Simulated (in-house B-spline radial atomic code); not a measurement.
Ionisation energies along the 77-electron series, configuration [Xe] 4f14 5d9, as differences of self-consistent energies. Dirac energy differences include first-order Breit, QED and recoil terms. NIST's values go from ground level to ground level; the uncertainty of those that are theory runs from under 0.1 % in few-electron ions to several per cent in heavy many-electron ones. Computed with a radial B-spline atomic code at the basis-set limit: Dirac-Hartree-Fock, average of the configuration, finite nuclei.

```tsv
ion	configuration after	ionisation energy (eV)	IE/(q+1)² (eV)	Breit and QED recoil part (eV)	tabulated value (eV)	computed minus tabulated (eV)
Cm19+	[Xe] 4f14 5d8	494.9	1.2373	-0.21765	489	5.9
Bk20+	[Xe] 4f14 5d8	533.4	1.2095	-0.24446	526	7.4
Cf21+	[Xe] 4f14 5d8	?	?	?	?	?
Es22+	[Xe] 4f14 5d8	613.9	1.1605	-0.30308	606	7.9
Fm23+	[Xe] 4f14 5d8	?	?	?	?	?
Md24+	[Xe] 4f14 5d8	699.1	1.1186	-0.36857	690	9.1
No25+	[Xe] 4f14 5d8	743.5	1.0998	-0.40399	734	9.5
Lr26+	[Xe] 4f14 5d8	?	?	?	?	?
Rf27+	[Xe] 4f14 5d8	835.7	1.066	-0.48038	825	10.7
Db28+	[Xe] 4f14 5d8	883.6	1.0507	-0.52141	872	11.6
Sg29+	[Xe] 4f14 5d8	932.6	1.0363	-0.56439	921	11.6
Bh30+	[Xe] 4f14 5d8	982.8	1.0227	-0.60936	969	13.8
Hs31+	[Xe] 4f14 5d8	1034.2	1.01	-0.65636	1020	14.2
Mt32+	[Xe] 4f14 5d8	1086.7	0.99791	-0.70547	1072	14.7
```

Task: Fill in the row of Cf21+.

Result: ionisation energy (eV): 573.1; IE/(q+1)² (eV): 1.184; Breit and QED recoil part (eV): -0.27293; tabulated value (eV): 566; computed minus tabulated (eV): 7.1.

Task: Fill in the row of Fm23+.

Result: ionisation energy (eV): 655.9; IE/(q+1)² (eV): 1.1388; Breit and QED recoil part (eV): -0.33495; tabulated value (eV): 647; computed minus tabulated (eV): 8.9.

Task: Fill in the row of Lr26+.

Result: ionisation energy (eV): 789.0; IE/(q+1)² (eV): 1.0823; Breit and QED recoil part (eV): -0.44125; tabulated value (eV): 779; computed minus tabulated (eV): 10.0.

Where a p, d or f electron is removed, the computed value is a mean over both j, so it misses the tabulated one by a part of the spin-orbit splitting; averaging over terms and missing correlation add to the gap, relatively most at low charge.

Time and hardware: 28 timed runs behind this needed 0.56 to 2 s of wall time each (median 1.2 s), on one thread (processor not recorded).
